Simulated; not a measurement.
Species: Mc XII. Configuration: [Rn] 5f13 6d5 (not the ground configuration). Method: scalar-relativistic Kohn-Sham, BLYP, spin-polarised, spherical densities, finite nucleus; open shells are filled with parallel spins first (spin-orbit coupling, left out, can overturn this in heavy ions); Fermi nuclear charge, rms radius 6.1 fm (estimated from 0.836 A^(1/3) + 0.57 fm); computed with a radial shooting solver on a logarithmic mesh with Libxc functionals.

X-ray form factor f0, the Fourier transform of the density (f0(0) = 104):

| sin(theta)/lambda (1/angstrom) | f0 (electrons) |
|---|---|
| 0.05 | 103.427 |
| 0.1 | 101.755 |
| 0.15 | 99.119 |
| 0.2 | 95.721 |
| 0.25 | 91.792 |
| 0.3 | 87.565 |
| 0.4 | 79.000 |
| 0.5 | 71.131 |
| 0.6 | 64.364 |
| 0.8 | 53.841 |
| 1 | 46.102 |
| 1.25 | 38.947 |
| 1.5 | 33.668 |
| 2 | 25.901 |

Run time: the calculation behind this took 0.47 s on one thread (processor not recorded).
